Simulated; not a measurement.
Effect of the nuclear size on the hassium ion Hs12+, [Rn] 5f10. Calculated with a radial shooting solver on a logarithmic mesh with Libxc functionals: Dirac Kohn-Sham, LDA (Slater exchange, Perdew-Wang correlation), spin-unpolarised, spherical densities, finite nucleus; open shells fill j = l - 1/2 first; Fermi nuclear charge, rms radius 5.97 fm. The rms radius is varied about that value; shifts are against it.

| rms radius (fm) | total energy shift (eV) | density at nucleus (e/bohr^3) | 1s1/2 shift (meV) | 2s1/2 shift (meV) | 5p1/2 shift (meV) | 6s1/2 shift (meV) | 6p1/2 shift (meV) | 6p3/2 shift (meV) | 7s1/2 (empty) shift (meV) |
|---|---|---|---|---|---|---|---|---|---|
| 5.0179 | -528 | 2.832e+07 | -192000 | -38900 | -109 | -206 | -24.0 | 13.0 | -69.4 |
| 5.537 | -241 | 2.607e+07 | -87600 | -17800 | -50.0 | -93.8 | -11.0 | 5.95 | -31.7 |
| 5.9666 | 0 | 2.449e+07 | 0.000 | 0.000 | 0.000 | 0.000 | 0.000 | 0.000 | 0.000 |
| 6.4141 | 254 | 2.304e+07 | 92400 | 18700 | 53.0 | 98.8 | 11.6 | -6.28 | 33.3 |
| 6.8676 | 515 | 2.175e+07 | 187000 | 37900 | 108 | 200 | 23.6 | -12.7 | 67.5 |

Slopes of the eigenvalues against <r^2> in GHz/fm^2, as finite differences over the two radii next to the reference (eigenvalue slopes, not the field-shift constants of lines): 1s1/2 4150000, 2s1/2 841000, 5p1/2 2380, 6s1/2 4440, 6p1/2 521, 6p3/2 -282, 7s1/2 (empty) 1500.

Time and hardware: 5 timed runs behind this needed 0.14 to 0.15 s of wall time each (median 0.14 s), on one thread (processor not recorded).
